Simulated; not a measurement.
Reaction (redistribution): `[BH2][GeH2][CH]=O` + `C[SiH](S)[SeH]` → `O=[CH][GeH2][SeH]` + `B[SiH](C)S`

Computed with an electronic-structure code on PBE0-D4/def2-TZVP structures; ΔE is electronic, products minus reactants. CCSD(T)/CBS is the MP2 limit (def2-TZVPP, def2-QZVPP) plus CCSD(T) − MP2 in def2-TZVPP, frozen cores. Functionals use def2-TZVPP. For Ge, Se outer-core shells are correlated without core-valence functions, which leaves a few kJ/mol of doubt a bond. Scalar relativity is left out up to krypton. Each species was taken in one conformer, which may not be the lowest.

**Question.** Is it downhill or uphill in electronic energy at CCSD(T)/CBS, and by how much? (An estimate is asked.)

**Answer.** Computed: Uphill: ΔE = +24.0 kJ/mol.

**Question.** What do these levels give: PBE-D4, HF/def2-TZVPP, MP2/def2-TZVPP, HF/def2-QZVPP, MP2/def2-QZVPP, SCS-MP2/def2-QZVPP? (Estimate.)

**Answer.** Computed: PBE-D4 23.2, HF/def2-TZVPP 8.5, MP2/def2-TZVPP 22.6, HF/def2-QZVPP 8.4, MP2/def2-QZVPP 25.3, SCS-MP2/def2-QZVPP 21.0 kJ/mol.

Largest T1 diagnostic among the species: 0.016.

In def2-TZVPP, CCSD(T) changes the Hartree–Fock value by +10.8 kJ/mol (the triples alone add +1.6 kJ/mol) and MP2 changes it by +14.1 kJ/mol. From PBE to PBE0 (25 % exact exchange), in def2-TZVPP and without D4, ΔE moves by −3.5 kJ/mol.

Wall-clock times of runs on species here (8 to 11 atoms): PBE-D4/def2-TZVPP single point (4 runs), 2 to 7 s each; PBE0-D4/def2-TZVP vibrational analysis (2 runs), 2.4 to 5.8 min each. They ran on 2 to 4 threads of various Arm Neoverse processors (where recorded). Some hosts were shared with other jobs. The program was a development build.
